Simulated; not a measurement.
Cu(hfac)(C2Me2) (C9H7CuF6O2). The state is a singlet with charge 0. Geometry PBE-D4/def2-SVP, basis def2-TZVP.

```tsv
run	HOMO (eV)	LUMO (eV)
A	-9.37	-0.30
B	-5.98	-3.18
C	-9.73	-0.28
D	-7.21	-2.41
E	-5.81	-3.22
```

LC-ωPBE has ω = 0.4 bohr⁻¹. Single mean-field runs in def2-TZVP are fitted with def2-universal-jkfit.

Question: The runs used LC-ωPBE, PBE, PBE0, r2SCAN, ωB97M-V. Estimate which is which.

Answer: A ωB97M-V (range-separated); B r2SCAN (0 % exact exchange); C LC-ωPBE (range-separated); D PBE0 (25 % exact exchange); E PBE (0 % exact exchange). Exact exchange lowers occupied and raises empty levels; among semilocal functionals meta-GGAs tend to open the gap a little, and such runs are hard to tell apart. The gap grows from 2.59 eV (PBE) to 9.44 eV (LC-ωPBE).

Time and hardware: 5 timed runs behind this (inputs of 25 atoms) needed 3.1 to 5.5 s of wall time each (median 4.1 s), on one NVIDIA H100 GPU, with 2 threads of AMD EPYC 7R13. The hosts and some GPUs were shared, and the program was a development build.
